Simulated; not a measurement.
A geometry optimisation of C6H3ClZr with PBE0-D4/def2-SVP

The starting geometry of this gas-phase singlet was optimised with GFN2-xTB.

```csv
atom,x (Å),y (Å),z (Å)
C,3.1670,-0.3195,-1.7674
C,2.0869,-0.1714,-1.2408
C,-0.6900,-0.7214,1.8545
C,-1.2160,-1.0607,2.8901
C,-0.2417,2.0914,0.1901
C,-1.5471,0.2774,-1.3433
Cl,-1.6171,1.8402,-0.6308
Zr,0.2167,-0.0587,-0.0712
H,4.1028,-0.4327,-2.2498
H,-1.6711,-1.3623,3.7971
H,-2.5903,-0.0824,-1.4285
```

Question: Predict what becomes of its bonds when it is optimised with PBE0-D4/def2-SVP.

Answer: It keeps its links, with one markedly longer than at the start. Distances that change by over a tenth: C6–Cl7 (1.72 → 2.02 Å).

The energy falls by 0.76 eV over 12 steps:

```tsv
step	E − E(last) (eV)
1	0.764
2	0.326
3	0.197
5	0.065
6	0.026
7	0.006
8	0.002
10	0.000
11	0.000
12	0.000
```

Final geometry (Å):

| atom | x (Å) | y (Å) | z (Å) |
| --- | --- | --- | --- |
| C | 2.8938 | -0.5031 | -1.4138 |
| C | 1.7881 | -0.2390 | -0.9487 |
| C | -0.5432 | -0.7415 | 1.8203 |
| C | -0.7407 | -1.2838 | 2.9045 |
| C | -0.4322 | 2.5763 | 0.1029 |
| C | -1.6602 | 0.1374 | -1.3737 |
| Cl | -1.6332 | 2.1239 | -0.9925 |
| Zr | -0.1214 | 0.3315 | -0.0414 |
| H | 3.8616 | -0.7372 | -1.8245 |
| H | -0.9168 | -1.7623 | 3.8532 |
| H | -2.4956 | 0.0977 | -2.0862 |

No frequencies were run, so the end isn't proven a minimum. Atoms past krypton carry core potentials, without spin–orbit terms. Run with an electronic-structure code, 39 s on 2 threads of Intel(R) Xeon(R) 6975P-C (Granite Rapids) (shared host).
